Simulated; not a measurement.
Two isomers of C7H14: A = `C=CCCCCC`, B = `C=C(C)C(C)(C)C`.

Program: an electronic-structure code. Geometries: PBE0-D4/def2-TZVP. ΔE: electronic, gas phase. CCSD(T)/CBS is the MP2 limit (def2-TZVPP, def2-QZVPP) plus CCSD(T) − MP2 in def2-TZVPP, frozen cores. DFT in def2-TZVPP. B3LYP here is the variant with VWN-RPA as its local correlation; programs differ in this. One conformer a species, not always the lowest.

(1) Which isomer does CCSD(T)/CBS put lower? Give the gap. (An estimate is asked.)

(2) Give E(B) − E(A) in kcal/mol with PBE-D4, BLYP-D4, r2SCAN-D4, B3LYP, CCSD/def2-TZVPP, B3LYP-D4, HF/def2-TZVPP. (Estimate.)

Largest T1 diagnostic: 0.009.

## Answers

(1) The calculation gave: B, by 5.4 kcal/mol.

(2) The program gave: PBE-D4 -4.5, BLYP-D4 -4.5, r2SCAN-D4 -5.2, B3LYP -1.3, CCSD/def2-TZVPP -4.5, B3LYP-D4 -4.1, HF/def2-TZVPP 0.5. The order is the other way round with HF/def2-TZVPP.

The D4 term adds −2.9 kcal/mol with B3LYP and −1.5 kcal/mol with PBE0; it sums over pairs of atoms, weighted by their polarisabilities, and B3LYP, whose exchange is more repulsive, gets the larger term. Leaving LDA and LC-ωPBE aside and taking each functional with its dispersion term where it has one, the values, not all of them listed here, spread over 2.2 kcal/mol, from revPBE-D4 to B2PLYP. LDA lies −4.4 kcal/mol from PBE without D4.

Wall times of runs on species here (21 atoms): revPBE-D4/def2-TZVPP single point (2 runs), 2.9 to 3.1 s each; PBE0-D4/def2-TZVP relaxation (2 runs), 24 to 25 s each. They ran on one NVIDIA H100 GPU, with 2 threads of AMD EPYC 7R13. The hosts and some GPUs were shared, so the times are rough. The program was a development build.
